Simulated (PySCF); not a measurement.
PySCF input file for H2O2S2, SMILES S(O)SO, PBE0/def2-TZVPD. Geometry: B3LYP-D3(BJ)/def2-SVP. One conformer was computed; it need not be the lowest.

```python
import numpy as np
from pyscf import gto, scf, dft, lo
from pyscf.data import radii
from pyscf.prop.polarizability import rks as pol

mol = gto.M(
    atom='''
    O     1.85684994    0.41964486   -0.69447579
    S     0.92069815   -0.41409705    0.44269294
    S    -0.92069816    0.41409705    0.44269294
    O    -1.85684992   -0.41964486   -0.69447579
    H     1.79435664   -0.07445902   -1.52728073
    H    -1.79435663    0.07445900   -1.52728073
    ''',
    basis='def2-TZVPD',
    charge=0,
    spin=0,
    symmetry=True,
    max_memory=1600,
    verbose=4,
)
mf = dft.RKS(mol, xc='pbe0').density_fit(auxbasis='def2-universal-jkfit')
mf.grids.level = 3
mf.conv_tol = 1e-10
mf.max_cycle = 100
mf.kernel()
mf.analyze()

# [left out here: the lines that compute and print the populations, bond orders and multipoles]
```

Log of the run:

```
PySCF version 2.14.0

[INPUT] verbose = 4
[INPUT] num. atoms = 6
[INPUT] num. electrons = 50
[INPUT] charge = 0
[INPUT] spin (= nelec alpha-beta = 2S) = 0
[INPUT] symmetry True subgroup None
[INPUT] Mole.unit = angstrom
[INPUT] Symbol           X                Y                Z      unit          X                Y                Z       unit  Magmom
[INPUT]  1 O      1.856849940000   0.419644860000  -0.694475790000 AA    3.508937841015   0.793013854981  -1.312369043241 Bohr   0.0
[INPUT]  2 S      0.920698150000  -0.414097050000   0.442692940000 AA    1.739867346894  -0.782530013490   0.836568413879 Bohr   0.0
[INPUT]  3 S     -0.920698160000   0.414097050000   0.442692940000 AA   -1.739867365791   0.782530013490   0.836568413879 Bohr   0.0
[INPUT]  4 O     -1.856849920000  -0.419644860000  -0.694475790000 AA   -3.508937803221  -0.793013854981  -1.312369043241 Bohr   0.0
[INPUT]  5 H      1.794356640000  -0.074459020000  -1.527280730000 AA    3.390842619395  -0.140707155304  -2.886142295026 Bohr   0.0
[INPUT]  6 H     -1.794356630000   0.074459000000  -1.527280730000 AA   -3.390842600498   0.140707117509  -2.886142295026 Bohr   0.0

nuclear repulsion = 225.047683946467
point group symmetry = C2
symmetry origin: [ 3.77945222e-10 -7.55890450e-10 -7.55890479e-10]
symmetry axis x: [ 1.00000000e+00 -6.49555967e-10 -2.81427232e-09]
symmetry axis y: [-6.49555959e-10 -1.00000000e+00  2.95491461e-09]
symmetry axis z: [-2.81427232e-09 -2.95491449e-09 -1.00000000e+00]
num. orbitals of irrep A = 95
num. orbitals of irrep B = 95
number of shells = 70
number of NR pGTOs = 276
number of NR cGTOs = 190
basis = def2-TZVPD
ecp = {}


[settings echo left out]
init E= -948.079287338649
HOMO (A) = -0.282674499533364  LUMO (B) = -0.0923910300497162  gap/eV = 5.17788
cycle= 1 E= -947.549482846937  delta_E= 0.53  |g|= 0.832  |ddm|= 2.03
HOMO (A) = -0.216051740184772  LUMO (B) = -0.0276590306827391  gap/eV = 5.12643
cycle= 2 E= -947.195300546441  delta_E= 0.354  |g|= 1.58  |ddm|= 1.26
[...]
MO #130 (A #65), energy= 2.03095615733576 occ= 0
MO #131 (A #66), energy= 2.0698149507757 occ= 0
MO #132 (B #66), energy= 2.0846045717014 occ= 0
MO #133 (B #67), energy= 2.16503658228937 occ= 0
MO #134 (A #67), energy= 2.16840864114129 occ= 0
MO #135 (A #68), energy= 2.21146249991549 occ= 0
MO #136 (B #68), energy= 2.26263503807342 occ= 0
MO #137 (A #69), energy= 2.37718416998566 occ= 0
MO #138 (B #69), energy= 2.43017812033673 occ= 0
MO #139 (A #70), energy= 2.44625611806755 occ= 0
MO #140 (A #71), energy= 2.47354333457473 occ= 0
MO #141 (B #70), energy= 2.48609049511857 occ= 0
MO #142 (A #72), energy= 2.57269318282621 occ= 0
MO #143 (B #71), energy= 2.63357026667523 occ= 0
MO #144 (B #72), energy= 2.6514567151704 occ= 0
MO #145 (A #73), energy= 2.65705689512749 occ= 0
MO #146 (A #74), energy= 2.80233585707621 occ= 0
MO #147 (B #73), energy= 2.82361634081342 occ= 0
MO #148 (B #74), energy= 2.88698900724404 occ= 0
MO #149 (A #75), energy= 2.99394567393632 occ= 0
MO #150 (B #75), energy= 3.11158666714546 occ= 0
MO #151 (A #76), energy= 3.16103487691265 occ= 0
MO #152 (B #76), energy= 3.21607409597492 occ= 0
MO #153 (A #77), energy= 3.72201764285887 occ= 0
MO #154 (B #77), energy= 3.73276572079644 occ= 0
MO #155 (A #78), energy= 3.88351892484352 occ= 0
MO #156 (B #78), energy= 3.89589708626372 occ= 0
MO #157 (A #79), energy= 5.11083645133028 occ= 0
MO #158 (B #79), energy= 5.12086065102457 occ= 0
MO #159 (A #80), energy= 5.20779718869426 occ= 0
MO #160 (B #80), energy= 5.21957579754716 occ= 0
MO #161 (B #81), energy= 5.32991965321749 occ= 0
MO #162 (A #81), energy= 5.33064690891371 occ= 0
MO #163 (B #82), energy= 5.33441170734085 occ= 0
MO #164 (A #82), energy= 5.33531215437106 occ= 0
MO #165 (A #83), energy= 5.40379833841236 occ= 0
MO #166 (B #83), energy= 5.41034480960087 occ= 0
MO #167 (B #84), energy= 5.46480519752424 occ= 0
MO #168 (A #84), energy= 5.46731225155376 occ= 0
MO #169 (B #85), energy= 6.18717088610475 occ= 0
MO #170 (A #85), energy= 6.19063718725291 occ= 0
MO #171 (A #86), energy= 6.4590269390029 occ= 0
MO #172 (B #86), energy= 6.476743164582 occ= 0
MO #173 (B #87), energy= 6.55744631369718 occ= 0
MO #174 (A #87), energy= 6.5641428991098 occ= 0
MO #175 (A #88), energy= 6.56766832011003 occ= 0
MO #176 (B #88), energy= 6.57944172863569 occ= 0
MO #177 (B #89), energy= 6.8073955848497 occ= 0
MO #178 (A #89), energy= 6.82320413134693 occ= 0
MO #179 (A #90), energy= 7.05675606356685 occ= 0
MO #180 (B #90), energy= 7.09109958078353 occ= 0
MO #181 (A #91), energy= 9.00961844992059 occ= 0
MO #182 (B #91), energy= 9.01349977343188 occ= 0
MO #183 (A #92), energy= 9.11994893281177 occ= 0
MO #184 (B #92), energy= 9.23475407960851 occ= 0
MO #185 (A #93), energy= 9.377932408002 occ= 0
MO #186 (B #93), energy= 9.42264701111304 occ= 0
MO #187 (A #94), energy= 18.9541494523566 occ= 0
MO #188 (B #94), energy= 19.2676353006405 occ= 0
MO #189 (A #95), energy= 43.7946773287912 occ= 0
MO #190 (B #95), energy= 43.8100310378161 occ= 0
 ** Mulliken pop on meta-lowdin orthogonal AOs  **
 ** Mulliken pop  **
pop of  0 O 1s            1.99996
pop of  0 O 2s            1.71798
pop of  0 O 3s            0.00445
pop of  0 O 4s            0.00236
pop of  0 O 5s            0.00111
pop of  0 O 6s            0.00030
pop of  0 O 2px           1.75792
pop of  0 O 2py           1.72154
pop of  0 O 2pz           1.37817
pop of  0 O 3px           0.00586
pop of  0 O 3py           0.00290
pop of  0 O 3pz           0.00414
pop of  0 O 4px           0.00104
pop of  0 O 4py           0.00153
pop of  0 O 4pz           0.00102
pop of  0 O 5px           0.00082
pop of  0 O 5py           0.00083
pop of  0 O 5pz           0.00048
pop of  0 O 3dxy          0.00428
pop of  0 O 3dyz          0.00449
pop of  0 O 3dz^2         0.00131
pop of  0 O 3dxz          0.00188
pop of  0 O 3dx2-y2       0.00388
pop of  0 O 4dxy          0.00085
pop of  0 O 4dyz          0.00032
pop of  0 O 4dz^2         0.00015
pop of  0 O 4dxz          0.00043
pop of  0 O 4dx2-y2       0.00083
pop of  0 O 5dxy          0.00016
pop of  0 O 5dyz          0.00057
pop of  0 O 5dz^2         0.00034
pop of  0 O 5dxz          0.00043
pop of  0 O 5dx2-y2       0.00015
pop of  0 O 4f-3          0.00007
pop of  0 O 4f-2          0.00015
pop of  0 O 4f-1          0.00040
pop of  0 O 4f+0          0.00015
pop of  0 O 4f+1          0.00016
pop of  0 O 4f+2          0.00012
pop of  0 O 4f+3          0.00007
pop of  1 S 1s            1.99999
pop of  1 S 2s            1.99975
pop of  1 S 3s            1.78203
pop of  1 S 4s            0.00850
pop of  1 S 5s            0.00111
pop of  1 S 6s            0.00044
pop of  1 S 2px           1.99986
pop of  1 S 2py           1.99990
pop of  1 S 2pz           1.99989
pop of  1 S 3px           0.99647
pop of  1 S 3py           1.46039
pop of  1 S 3pz           1.37691
pop of  1 S 4px           0.00946
pop of  1 S 4py           0.00347
pop of  1 S 4pz           0.00458
pop of  1 S 5px           0.00134
pop of  1 S 5py           0.00055
pop of  1 S 5pz           0.00074
pop of  1 S 6px           0.00055
pop of  1 S 6py           0.00023
pop of  1 S 6pz           0.00014
pop of  1 S 7px           0.00030
pop of  1 S 7py           0.00007
pop of  1 S 7pz           0.00004
pop of  1 S 3dxy          0.01347
pop of  1 S 3dyz          0.00944
pop of  1 S 3dz^2         0.01039
pop of  1 S 3dxz          0.01672
pop of  1 S 3dx2-y2       0.01784
pop of  1 S 4dxy          0.00088
pop of  1 S 4dyz          0.00035
pop of  1 S 4dz^2         0.00054
pop of  1 S 4dxz          0.00096
pop of  1 S 4dx2-y2       0.00042
pop of  1 S 5dxy          0.00038
pop of  1 S 5dyz          0.00025
pop of  1 S 5dz^2         0.00045
pop of  1 S 5dxz          0.00082
pop of  1 S 5dx2-y2       0.00036
pop of  1 S 4f-3          0.00099
pop of  1 S 4f-2          0.00042
pop of  1 S 4f-1          0.00024
pop of  1 S 4f+0          0.00047
pop of  1 S 4f+1          0.00081
pop of  1 S 4f+2          0.00078
pop of  1 S 4f+3          0.00075
pop of  2 S 1s            1.99999
pop of  2 S 2s            1.99975
pop of  2 S 3s            1.78203
pop of  2 S 4s            0.00850
pop of  2 S 5s            0.00111
pop of  2 S 6s            0.00044
pop of  2 S 2px           1.99986
pop of  2 S 2py           1.99990
pop of  2 S 2pz           1.99989
pop of  2 S 3px           0.99647
pop of  2 S 3py           1.46039
pop of  2 S 3pz           1.37691
pop of  2 S 4px           0.00946
pop of  2 S 4py           0.00347
pop of  2 S 4pz           0.00458
pop of  2 S 5px           0.00134
pop of  2 S 5py           0.00055
pop of  2 S 5pz           0.00074
pop of  2 S 6px           0.00055
pop of  2 S 6py           0.00023
pop of  2 S 6pz           0.00014
pop of  2 S 7px           0.00030
pop of  2 S 7py           0.00007
pop of  2 S 7pz           0.00004
pop of  2 S 3dxy          0.01347
pop of  2 S 3dyz          0.00944
pop of  2 S 3dz^2         0.01039
pop of  2 S 3dxz          0.01672
pop of  2 S 3dx2-y2       0.01784
pop of  2 S 4dxy          0.00088
pop of  2 S 4dyz          0.00035
pop of  2 S 4dz^2         0.00054
pop of  2 S 4dxz          0.00096
pop of  2 S 4dx2-y2       0.00042
pop of  2 S 5dxy          0.00038
pop of  2 S 5dyz          0.00025
pop of  2 S 5dz^2         0.00045
pop of  2 S 5dxz          0.00082
pop of  2 S 5dx2-y2       0.00036
pop of  2 S 4f-3          0.00099
pop of  2 S 4f-2          0.00042
pop of  2 S 4f-1          0.00024
pop of  2 S 4f+0          0.00047
pop of  2 S 4f+1          0.00081
pop of  2 S 4f+2          0.00078
pop of  2 S 4f+3          0.00075
pop of  3 O 1s            1.99996
pop of  3 O 2s            1.71798
pop of  3 O 3s            0.00445
pop of  3 O 4s            0.00236
pop of  3 O 5s            0.00111
pop of  3 O 6s            0.00030
pop of  3 O 2px           1.75792
pop of  3 O 2py           1.72154
pop of  3 O 2pz           1.37817
pop of  3 O 3px           0.00586
pop of  3 O 3py           0.00290
pop of  3 O 3pz           0.00414
pop of  3 O 4px           0.00104
pop of  3 O 4py           0.00153
pop of  3 O 4pz           0.00102
pop of  3 O 5px           0.00082
pop of  3 O 5py           0.00083
pop of  3 O 5pz           0.00048
pop of  3 O 3dxy          0.00428
pop of  3 O 3dyz          0.00449
pop of  3 O 3dz^2         0.00131
pop of  3 O 3dxz          0.00188
pop of  3 O 3dx2-y2       0.00388
pop of  3 O 4dxy          0.00085
pop of  3 O 4dyz          0.00032
pop of  3 O 4dz^2         0.00015
pop of  3 O 4dxz          0.00043
pop of  3 O 4dx2-y2       0.00083
pop of  3 O 5dxy          0.00016
pop of  3 O 5dyz          0.00057
pop of  3 O 5dz^2         0.00034
pop of  3 O 5dxz          0.00043
pop of  3 O 5dx2-y2       0.00015
pop of  3 O 4f-3          0.00007
pop of  3 O 4f-2          0.00015
pop of  3 O 4f-1          0.00040
pop of  3 O 4f+0          0.00015
pop of  3 O 4f+1          0.00016
pop of  3 O 4f+2          0.00012
pop of  3 O 4f+3          0.00007
pop of  4 H 1s            0.62883
pop of  4 H 2s            0.00830
pop of  4 H 3s            0.00574
pop of  4 H 2px           0.00300
pop of  4 H 2py           0.00185
pop of  4 H 2pz           0.00145
pop of  4 H 3px           0.00128
pop of  4 H 3py           0.00068
pop of  4 H 3pz           0.00078
pop of  5 H 1s            0.62883
pop of  5 H 2s            0.00830
pop of  5 H 3s            0.00574
pop of  5 H 2px           0.00300
pop of  5 H 2py           0.00185
pop of  5 H 2pz           0.00145
pop of  5 H 3px           0.00128
pop of  5 H 3py           0.00068
pop of  5 H 3pz           0.00078
 [note: PySCF takes these on meta-Lowdin orbitals]
 ** Mulliken atomic charges  **
charge of    0O =     -0.62360
charge of    1S =      0.27551
charge of    2S =      0.27551
charge of    3O =     -0.62360
charge of    4H =      0.34808
charge of    5H =      0.34808
Dipole moment(X, Y, Z, Debye):  0.00000, -0.00000, -2.18891
Mulliken charges [-0.4174  0.0831  0.0831 -0.4174  0.3343  0.3343] spin [0. 0. 0. 0. 0. 0.]
lowdin charges [-0.5214  0.4957  0.4957 -0.5214  0.0257  0.0257] spin [0. 0. 0. 0. 0. 0.]
meta_lowdin charges [-0.6236  0.2755  0.2755 -0.6236  0.3481  0.3481] spin [0. 0. 0. 0. 0. 0.]
IAO charges [-0.6837  0.3105  0.3105 -0.6837  0.3732  0.3732] spin [0. 0. 0. 0. 0. 0.]
bond order O1-S2: Mayer 1.020, Wiberg (Lowdin) 2.179
bond order O1-S3: Mayer 0.050, Wiberg (Lowdin) 0.364
bond order S2-S3: Mayer 1.335, Wiberg (Lowdin) 2.159
bond order S2-O4: Mayer 0.050, Wiberg (Lowdin) 0.364
bond order S3-O4: Mayer 1.020, Wiberg (Lowdin) 2.179
bond order O1-H5: Mayer 0.893, Wiberg (Lowdin) 1.247
bond order S2-H5: Mayer -0.012, Wiberg (Lowdin) 0.203
bond order S3-H6: Mayer -0.012, Wiberg (Lowdin) 0.203
bond order O4-H6: Mayer 0.893, Wiberg (Lowdin) 1.247
dipole / D [ 0.     -0.     -2.1889] traceless quadrupole (Buckingham) / D A [[-4.0033 -6.1516 -0.    ]
 [-6.1516 -3.9054  0.    ]
 [-0.      0.      7.9087]]
ESP charges [-0.4401  0.0648  0.0648 -0.4401  0.3754  0.3754]
Isotropic polarizability 56.0865001404
Polarizability anisotropy 26.2425736164
 [note: in bohr^3; PySCF takes this from the diagonal elements only, leaving out xy = -3.56, so the rotation-invariant anisotropy is somewhat larger]
```

The run converged.
